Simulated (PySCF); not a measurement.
C2H4F2GaN (SMILES CC#N.[F][GaH][F]), singlet, at a GFN2-xTB geometry (such geometries of metal compounds can be far from the true shape).

Input for PySCF:
```python
from pyscf import gto, scf, dft

mol = gto.Mole()
mol.atom = '''
    Ga    0.30841176   -0.97288826    0.29103575
    H     1.25820285   -2.02303722   -0.17511333
    F     0.69704482   -0.02231632    1.70636083
    F    -1.40962144   -1.19448962    0.05251365
    C    -0.68058813    3.00424459   -1.23617479
    C    -0.09401813    1.71999204   -1.08981127
    N     0.39212321    0.68532602   -0.98857571
    H    -1.73834451    2.88730724   -1.47400468
    H    -0.18345979    3.55832025   -2.03235811
    H    -0.58119824    3.54549731   -0.29455641
'''
mol.basis = 'pcseg-0'
mol.verbose = 4
mol.max_memory = 1800
mol.build()

mf = dft.RKS(mol)
mf.xc = 'b3lyp'
mf = mf.density_fit(auxbasis='def2-universal-jkfit')
mf.kernel()
```

Predict the total energy from DF-B3LYP/pcseg-0 (PySCF).

-2254.748210 Ha

Estimate the Mulliken (on the basis functions themselves) charges in atom order that DF-B3LYP/pcseg-0 returns for this input.

Ga1 1.14, H2 -0.24, F3 -0.52, F4 -0.52, C5 -0.42, C6 0.10, N7 -0.42, H8 0.29, H9 0.28, H10 0.29
